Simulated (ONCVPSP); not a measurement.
Pseudopotential generation for polonium: ONCV, LDA (Perdew-Wang 92), scalar-relativistic.

```
Element                 : polonium
Generator               : ONCVPSP 4.0.1
Type                    : optimised norm-conserving Vanderbilt (ONCV)
Functional              : LDA (Perdew-Wang 92)
Relativity              : scalar-relativistic
Frozen core             : [Xe] 4f14 5d10
Valence charge          : 6
Reference configuration : 6s2 6p3 (charge +1)
Partial waves           : 6s: rc 1.90 bohr, ncon 5, nbas 8, qcut 3 1/bohr, 2 projectors, debl 4 Ha; 6p: rc 1.85 bohr, ncon 4, nbas 6, qcut 3.6 1/bohr, 2 projectors, debl 3.4 Ha
Local potential         : polynomial inside 1.20 bohr (lpopt 5, dvloc0 0 Ha)
Core correction         : Teter function, fcfact 2.5, rcfact 1.3
```

All-electron outer shells of the reference configuration (LDA (PZ), scalar-relativistic, ld1.x):

```json
{"shell": "5p", "level (eV)": "-114.88", "outermost node (bohr)": "0.47", "outermost maximum (bohr)": "0.83"}
{"shell": "5d", "level (eV)": "-41.90", "outermost node (bohr)": "0.50", "outermost maximum (bohr)": "0.99"}
{"shell": "6s", "level (eV)": "-25.31", "outermost node (bohr)": "0.96", "outermost maximum (bohr)": "1.77"}
{"shell": "6p", "level (eV)": "-13.22", "outermost node (bohr)": "1.10", "outermost maximum (bohr)": "2.24"}
```

(1) Does this generation succeed?

## Answers

(1) No. ONCVPSP 4.0.1 stopped with "test_data: must have ncon+3 <= nbas <= ncon+5, l= 1": the input breaks a rule of the program on the basis size: nbas must lie between ncon + 3 and ncon + 5.

Run time: the ONCVPSP run behind this lasted 0.01 s of wall time on one thread (processor not recorded).
